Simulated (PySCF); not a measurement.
Computed XPS line lists of a few unrelated compounds.

Method: PySCF 2.14.0, delta-SCF UKS SCAN, pcX-2 on the ionised atom, pcseg-1 elsewhere, spin-free X2C. Geometries: GFN2-xTB; isolated species, one conformer each.

Line lists (1s up to Mg, 2p3/2 beyond; areas count atoms within a level, one atom standing for each set equivalent by bonding):
1. C 1s: 292.28 (area 1), 293.08 (area 1), 293.49 (area 1) eV; N 1s: 405.20 (area 1), 405.23 (area 1), 407.37 (area 1) eV; Cl 2p3/2: 207.22 eV
2. C 1s: 292.26 (area 1), 292.73 (area 1) eV; O 1s: 539.05 eV; F 1s: 693.17 eV; P 2p3/2: 136.45 eV
3. C 1s: 291.47 (area 1), 291.95 (area 1), 292.93 (area 2), 294.12 (area 1) eV; N 1s: 405.76 eV

Structures:
A. `C=CC(C#N)C#N`
B. `CN1C=NN=C1Cl`
C. `F/C=P\CO`

Which list belongs to which compound?

- 1 = B: no other candidate has this set of levels. C 1s: 292.28 aromatic CH next to a ring nitrogen, 293.08 N-methyl carbon, 293.49 aromatic C–Cl carbon; N 1s: 405.20 pyridine-type nitrogen, 405.23 pyridine-type nitrogen, 407.37 pyrrole-type nitrogen; Cl 2p3/2: 207.22 aryl chlorine.
- 2 = C: no other candidate has this set of levels. C 1s: 292.26 carbinol carbon (C–OH), 292.73 carbon bonded to F, P and H; O 1s: 539.05 alcohol oxygen; F 1s: 693.17 fluorine bonded to C; P 2p3/2: 136.45 phosphorus bonded to 2 C.
- 3 = A: no other candidate has this set of levels. C 1s: 291.47 terminal =CH2 carbon, 291.95 alkene CH carbon, 292.93 nitrile carbon (×2), 294.12 sp3 carbon next to a nitrile; N 1s: 405.76 nitrile nitrogen (×2).

The 2p values aren't plain energy differences: one relaxed spin-free 2p hole is combined with a matrix within the shell (ground-state 2p orbital-energy differences and spin–orbit coupling). 2p3/2, the mean of its two sublevels, lies a third of the splitting below the shell's mean and 2p1/2 two thirds above it; the statistical areas are 2:1.

Timing: 3 timed runs behind this (inputs of 9 to 11 atoms) needed 32 to 73 s of wall time each, on one thread of Arm Neoverse V1 (where recorded). Some hosts were shared, so the times are rough.
